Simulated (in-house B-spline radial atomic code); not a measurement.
**Ionising the protactinium ion Pa²⁺ with different functionals**

Computed with a radial B-spline atomic code at the basis-set limit: scalar-relativistic (spin-free X2C) Hamiltonian, Fermi nucleus of rms radius 5.69952 fm, spin-polarised at highest spin, spherical fractional occupations for the functionals, and exact exchange of hybrids averaged over the configuration. The ionisation energy is the difference of two self-consistent energies, [Rn] 5f2 6d1 → [Rn] 5f2, without Breit or QED terms; ε is the level of the shell that loses the electron (its least bound occupied spin orbital). There is no spin-orbit coupling in this Hamiltonian.

```tsv
method	rung	ΔSCF (eV)	-ε(6d) (eV)
PBE0	global hybrid	?	?
B3LYP	global hybrid	?	?
TPSSh	global hybrid	18.02	14.65
M06-2X	global hybrid	17.89	16.32
BHandHLYP	global hybrid	18.01	16.17
r2SCAN0	global hybrid	17.94	15.26
B97-1	global hybrid	17.92	14.95
HSE06	range-separated hybrid	18.16	14.99
wB97X	range-separated hybrid	17.77	17.28
CAM-B3LYP	range-separated hybrid	18.19	16.60
LC-wPBE	range-separated hybrid	18.08	17.82
```

Problem. What does B3LYP give?

Solution. ΔSCF 18.21 eV, and -ε(6d) = 15.18 eV.

Problem. What does PBE0 give?

Solution. ΔSCF 18.15 eV, and -ε(6d) = 15.38 eV.

Problem. Among the functionals, which spreads more, the ΔSCF values or the orbital energies?

Solution. The orbital energies: ΔSCF values span about 0.44 eV and the orbital energies 3.18 eV; here energy differences depend much less on the functional than eigenvalues do.

Problem. How do they compare with the NIST value?

Solution. NIST lists 18.6 eV ± 0.4 (semi-empirical, ground level to ground level). Errors run from -0.83 to -0.39 eV; B3LYP is closest (-0.39 eV), though others lie within the uncertainty of it, and part of that can be cancellation, since the calculations leave out spin-orbit coupling, Breit-QED terms, multiplet and fine-structure energies.

Timing: 11 timed runs behind this took 1.4 to 12 s of wall time each (median 1.7 s), on one thread (processor not recorded).
